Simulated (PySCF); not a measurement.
Gas-phase reaction: 4 Sb(CH₃)₃ + 2 C₆H₆ = Sb₄ + 6 C₄H₈ (1-butene)

Method: PySCF energies (xtb for GFN2) plus ideal-gas RRHO corrections (1 bar). S°(298 K) at PBE0/def2-TZVP differs from the NASA 1993 table for C₄H₈ (1-butene) (-15 J/mol/K); whether the harmonic model or the table's entry is off was not settled. † marks an energy on the PBE0/def2-TZVP geometry and frequencies; other levels use their own. MP2 and CCSD(T) freeze the core. All species are closed-shell singlets. Sb: scalar-relativistic def2 core potential, no spin-orbit coupling. MP2 isn't extrapolated to the basis-set limit; its ΔH°(298 K) is -142.2 kJ in def2-SVP and -21.8 kJ in def2-TZVPP. CCSD(T) isn't extrapolated to the basis-set limit. The harmonic model lacks anharmonicity and excited electronic states, which grow with temperature; levels with a mode under 35 cm⁻¹ are left out. Internal rotation in C₄H₈ (1-butene) is treated as a harmonic vibration of one conformer, which makes the entropy rough. Soft modes under 120 cm⁻¹ make the harmonic entropy rough for Sb(CH₃)₃.

ΔH° and ΔS° at 298 K: BLYP/def2-TZVP† -28 kJ, 148 J/K; CCSD(T)/def2-SVP† -175 kJ, 148 J/K; GFN2-xTB -152 kJ, 141 J/K; M06-2X/def2-TZVP† 5 kJ, 148 J/K; MP2/def2-SVP† -142 kJ, 148 J/K.

With the heat capacities included, give log10 K (1 bar) at 500, 600, 800, 1400, 1800 K from BLYP/def2-TZVP†, CCSD(T)/def2-SVP†, GFN2-xTB, M06-2X/def2-TZVP†, MP2/def2-SVP†.


```tsv
T (K)	BLYP/def2-TZVP†	CCSD(T)/def2-SVP†	GFN2-xTB	M06-2X/def2-TZVP†	MP2/def2-SVP†
500	10.3	25.6	22.9	6.8	22.2
600	9.5	22.2	19.9	6.6	19.4
800	8.3	17.9	16.1	6.2	15.8
1400	6.4	11.9	10.7	5.2	10.7
1800	5.7	10.0	8.9	4.7	9.0
```
